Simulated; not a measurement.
Values are calculated unless marked as measured or tabulated.
Ag3+, configuration [Kr] 4d7 5s1 (not the ground configuration). Level of theory: scalar-relativistic Kohn-Sham, PBE, spin-unpolarised, spherical densities, point nucleus (a radial shooting solver on a logarithmic mesh with Libxc functionals).

X-ray form factor f0, the Fourier transform of the density (f0(0) = 44):

sin(theta)/lambda (1/angstrom),f0 (electrons)
0.05,43.472
0.1,42.000
0.15,39.859
0.2,37.366
0.25,34.780
0.3,32.275
0.4,27.847
0.5,24.356
0.6,21.712
0.8,18.035
1,15.255
1.25,12.196
1.5,9.675
2,6.643

Cost: the calculation behind this took 0.17 s on one thread (processor not recorded).
